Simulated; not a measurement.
Cs15+, 40 electrons, occupied as [Kr] 4d4.

Calculated with a radial shooting solver on a logarithmic mesh with Libxc functionals: Dirac Kohn-Sham, PW91, spin-unpolarised, spherical densities, finite nucleus; open shells fill j = l - 1/2 first; Fermi nuclear charge, rms radius 4.8041 fm.

Energy parts (Ry):
| part | energy |
|---|---|
| total | -15418.5548 |
| kinetic | 16430.8193 |
| electron-nucleus | -36508.5448 |
| Hartree | 5022.5734 |
| exchange-correlation | -363.4028 |

Orbitals (lengths in bohr, moments of r in powers of bohr; r(max) is where P^2 peaks; r(90%) holds 90 % of the orbital's charge):
| orbital | occ. | eigenvalue (Ry) | r(max) | r(90%) |
|---|---|---|---|---|
| 1s1/2 | 2 | -2654.331 | 0.01678 | 0.0470 |
| 2s1/2 | 2 | -437.3320 | 0.09501 | 0.173 |
| 2p1/2 | 2 | -413.0009 | 0.07268 | 0.154 |
| 2p3/2 | 4 | -387.0865 | 0.07766 | 0.162 |
| 3s1/2 | 2 | -109.8997 | 0.2721 | 0.437 |
| 3p1/2 | 2 | -99.75274 | 0.2586 | 0.432 |
| 3p3/2 | 4 | -94.73920 | 0.2694 | 0.448 |
| 3d3/2 | 4 | -76.97011 | 0.2176 | 0.422 |
| 3d5/2 | 6 | -75.89949 | 0.2207 | 0.427 |
| 4s1/2 | 2 | -38.32960 | 0.6280 | 0.944 |
| 4p1/2 | 2 | -34.52848 | 0.6369 | 0.975 |
| 4p3/2 | 4 | -33.34680 | 0.6579 | 1.00 |
| 4d3/2 | 4 | -27.02493 | 0.6720 | 1.07 |
| 4d5/2 | 0 | -26.80019 | 0.6783 | 1.08 |
| 5s1/2 | 0 | -18.67450 | 1.255 | 1.75 |
| 5p1/2 | 0 | -17.16309 | 1.306 | 1.83 |
| 5p3/2 | 0 | -16.77305 | 1.340 | 1.87 |

The highest occupied level is 4d3/2 at -367.69 eV. The density falls to 0.001 e/bohr^3 at r = 1.79 bohr. Summed over all electrons, <r^2> = 8.438 bohr^2, which gives a Langevin (diamagnetic) susceptibility term of -6.68 x 10^-6 cm^3/mol.

Time and hardware: the run behind this took 0.15 s on one thread (processor not recorded).
